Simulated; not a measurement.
Reactions of `CBP`.

Isolated molecules relaxed with PBE0-D4/def2-TZVP; ΔE leaves out vibrations. CBS: MP2 limit from def2 TZ/QZ plus the TZ coupled-cluster correction, frozen cores. This one scheme is used for every species. DFT in def2-TZVPP. def2 core potentials past Kr. For I, Sb outer-core shells are correlated without core-valence functions, which leaves a few kJ/mol of doubt a bond. Each species was taken in one conformer, which may not be the lowest. Close contacts that the SMILES don't draw, and that count in the energies: S···B 2.13 Å in `CB[SiH](O)S`.

| reaction | CCSD(T)/CBS(def2) (kcal/mol) |
| --- | --- |
| `CBP` + `CS[SiH](O)S` → `CSP` + `CB[SiH](O)S` | 28.0 |
| `CBP` + `[SiH3][O][SbH2]` → `P[O][SbH2]` + `CB[SiH3]` | ? |
| `CBP` + `C#C[SiH2]B(C)F` → `CBB(C)F` + `C#C[SiH2]P` | 2.8 |
| `CBP` + `O[SiH2][SiH3]` → `CBO[SiH2][SiH3]` + PH₃ | -27.0 |
| `CBP` + `OCF` → `CBC(O)F` + PH₃ | ? |
| `CBP` + CH₃NH₂ → `CNP` + `BC` | 13.3 |
| `CBP` + `N=C(F)F` → `FC(F)=NP` + `BC` | 14.1 |
| `CBP` + `CB1C[SiH2]1` → `PB1C[SiH2]1` + `CBC` | -0.8 |
| `CBP` + `O[SiH2]I` → `CB[SiH](O)I` + PH₃ | ? |
| `CBP` + `C=N[SiH2][SiH2]O` → `O[SiH2][SiH2]P` + `C=NBC` | -17.6 |

Problem. Fill in the missing values. (Best estimate.)

Solution. The program gave: `CBP` + `[SiH3][O][SbH2]` → `P[O][SbH2]` + `CB[SiH3]`: +38.0 kcal/mol; `CBP` + `OCF` → `CBC(O)F` + PH₃: +10.2 kcal/mol; `CBP` + `O[SiH2]I` → `CB[SiH](O)I` + PH₃: +8.8 kcal/mol.

Largest T1 diagnostic: 0.017, for `PB1C[SiH2]1`.

Wall-clock times of runs on species here (4 to 14 atoms): PBE0-D4/def2-TZVPP single point (28 runs), 0.65 to 14 s each; PBE0-D4/def2-TZVP vibrational analysis (21 runs), 8.5 s to 4.9 min each. They ran on 2 to 4 threads of various AMD EPYC, Arm Neoverse and Intel Xeon processors (where recorded). Some hosts were shared, so the times are rough. The program was a development build.
